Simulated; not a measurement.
A set of 12 reactions (hydrogenolysis), with CCSD(T)/CBS values in kJ/mol:

```tsv
reaction	ΔE
`C#[C][SnH]([CH3])[Cl]` + H₂ → `C#C` + `[CH3][SnH2][Cl]`	4.9
`O[SiH2]C([SiH3])Cl` + H₂ → `O[SiH2]CCl` + SiH₄	-19.3
`[SiH3]B[SiH2]Cl` + H₂ → `[SiH3]B[SiH3]` + HCl	75.8
`[Cl][GeH2][SeH]` + H₂ → `[Cl][GeH3]` + H₂Se	37.2
`ICCI` + H₂ → `CCI` + HI	-52.9
`F[Si](S)(S)S` + H₂ → `S[SiH](S)S` + H–F	119.9
`O[SiH](O)O[Si](O)(F)F` + H₂ → `O[SiH](F)F` + `O[SiH](O)O`	118.1
`F/C=C1\CS1` + H₂ → `C=C1CS1` + H–F	-116.8
`[AlH2][O]P` + H₂ → PH₃ + `[OH][AlH2]`	-31.4
`CCCC(O)CCC` + H₂ → `CCCC(C)O` + `CC`	-61.0
`[F][SnH2][F]` + H₂ → `[F][SnH3]` + H–F	41.7
`C#[C][SnH]([CH3])[Cl]` + H₂ → `C#[C][SnH2][CH3]` + HCl	82.3
```

Computed with an electronic-structure code on PBE0-D4/def2-TZVP structures; ΔE is electronic, products minus reactants. CBS: MP2 limit from def2 TZ/QZ plus the TZ coupled-cluster correction, frozen cores. This one scheme is used for every species. DFT in def2-TZVPP. B3LYP here is the variant with VWN-RPA as its local correlation; programs differ in this. Elements past krypton have def2 core potentials. For Ge, I, Se, Sn outer-core shells are correlated without core-valence functions, which leaves a few kJ/mol of doubt a bond. Scalar relativity is left out up to krypton. Each species was taken in one conformer, which may not be the lowest.

**Question.** Give the mean, mean absolute and largest difference (level minus CCSD(T)/CBS, kJ/mol) for: r2SCAN-D4, PBE0-D4, B3LYP-D4, ωB97M-V, B2PLYP, PBE, PBE0, HF/def2-TZVPP, MP2/def2-TZVPP, CCSD(T)/def2-TZVPP, HF/def2-QZVPP, MP2/def2-QZVPP, MP2/CBS(def2), CCSD/CBS(def2). (Best estimate.)

**Answer.** Computed: 
```csv
level,mean,mean absolute,largest
r2SCAN-D4,2.9,5.1,17.7
PBE0-D4,-3.4,5.3,10.9
B3LYP-D4,0.5,4.8,15.5
ωB97M-V,-0.9,4.6,13.4
B2PLYP,-3.9,6.3,-11.4
PBE,-5.4,8.7,-21.3
PBE0,-8.2,9.9,-15.4
HF/def2-TZVPP,-14.6,15.1,-34.7
MP2/def2-TZVPP,2.3,3.4,9.3
CCSD(T)/def2-TZVPP,-3.5,4.2,-10.5
HF/def2-QZVPP,-13.8,14.6,-34.5
MP2/def2-QZVPP,4.6,5.4,9.4
MP2/CBS(def2),5.8,6.9,11.4
CCSD/CBS(def2),-3.9,3.9,-7.5
```

The largest T1 diagnostic in the set is 0.014, for `[F][SnH2][F]` (customary mark 0.02).

CCSD(T)/CBS is a level of theory with its own doubt, and the functionals carry their triple-zeta basis error, so these figures describe this set and don't rank the functionals.

Wall-clock times of runs on species here (2 to 24 atoms): PBE0-D4/def2-TZVPP single point (33 runs), 0.05 to 6.5 s each on 2 to 4 threads, plus one NVIDIA H100 GPU for 3 of the runs; B97M-V/def2-TZVPP single point (30 runs), 0.15 to 15 s each on 2 to 4 threads, plus one NVIDIA H100 GPU for 2 of the runs; MP2/def2-QZVPP single point (21 runs), 3.6 to 55 s each on 2 to 4 threads, plus one NVIDIA H100 GPU for 3 of the runs; PBE0-D4/def2-TZVP vibrational analysis (28 runs), 0.15 s to 5.2 min each on 2 to 4 threads. They ran on various AMD EPYC, Arm Neoverse and Intel Xeon processors (where recorded). Some hosts and some GPUs were shared, so the times are rough. The program was a development build.
